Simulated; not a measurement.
Reaction (substitution at a C–O bond): `BOCO[SiH3]` + H₂S → `[SiH3]OCS` + `BO`

Program: an electronic-structure code. Geometries: PBE0-D4/def2-TZVP. ΔE: electronic, gas phase. CBS: MP2 limit from def2 TZ/QZ plus the TZ coupled-cluster correction, frozen cores. This one scheme is used for every species. DFT in def2-TZVPP. Each species was taken in one conformer, which may not be the lowest.

`BOCO[SiH3]`:

```xyz
12

B    -0.370   -2.065   -0.874
O    -0.333   -0.720   -0.842
C    -0.974    0.015    0.180
O    -0.041    0.559    1.041
Si    1.159    1.595    0.555
H    -0.995   -2.666   -0.044
H     0.230   -2.601   -1.758
H    -1.555    0.800   -0.317
H    -1.630   -0.641    0.758
H     0.603    2.573   -0.419
H     2.294    0.872   -0.067
H     1.612    2.279    1.787
```

H₂S:

Cartesian coordinates in Å:
```
S -0.476 0.289 0.270
H 0.714 -0.148 0.707
H -0.238 -0.141 -0.977
```

`[SiH3]OCS`:

```xyz
10

Si    1.209   -0.539   -0.995
O    -0.139   -0.604   -0.046
C    -0.796    0.546    0.408
S    -2.234    0.151    1.413
H     1.612   -1.941   -1.237
H     2.297    0.208   -0.304
H     0.914    0.153   -2.280
H    -1.195    1.134   -0.426
H    -0.118    1.183    0.985
H    -1.551   -0.292    2.482
```

`BO`:

Z-matrix (Å, degrees):
```
B
O 1 1.348
H 1 1.196 2 116.8
H 1 1.202 2 120.7 3 -180.0
H 2 0.961 1 113.5 3 180.0
```

| level | ΔE (kcal/mol) |
| --- | --- |
| LDA (SPW92) | -0.4 |
| MP2/def2-TZVPP | -1.5 |

(1) What does CCSD(T)/CBS give? (An estimate is asked.)

Largest T1 diagnostic among the species: 0.014.

## Answers

(1) The program gave: -1.1 kcal/mol. The listed levels differ from it by 0.7, -0.4 kcal/mol.

From BLYP to BHLYP (50 % exact exchange), in def2-TZVPP and without D4, ΔE moves by +1.5 kcal/mol. Leaving LDA and LC-ωPBE aside and taking each functional with its dispersion term where it has one, the values, not all of them listed here, spread over 2.8 kcal/mol, from revPBE-D4 to CAM-B3LYP-D4. LDA lies +1.7 kcal/mol from PBE without D4.

CCSD(T)/CBS has its own doubt, a few kJ/mol and more with outer-core shells, so smaller differences from it don't rank the levels.

Wall times of runs on species here (3 to 12 atoms): revPBE-D4/def2-TZVPP single point (4 runs), 0.15 to 2.4 s each; PBE0-D4/def2-TZVPP single point (4 runs), 0.25 to 2.6 s each; CAM-B3LYP-D4/def2-TZVPP single point (4 runs), 0.25 to 4 s each; LC-wPBE/def2-TZVPP single point (2 runs), 2.1 to 3.1 s each; PBE0-D4/def2-TZVP relaxation (4 runs), 0.6 to 36 s each; PBE0-D4/def2-TZVP vibrational analysis (4 runs), 2.9 s to 3.2 min each. They ran on 2 to 4 threads of Arm Neoverse V2 or Intel Xeon Platinum 8581C (where recorded). Some hosts were shared, so the times are rough. The program was a development build.
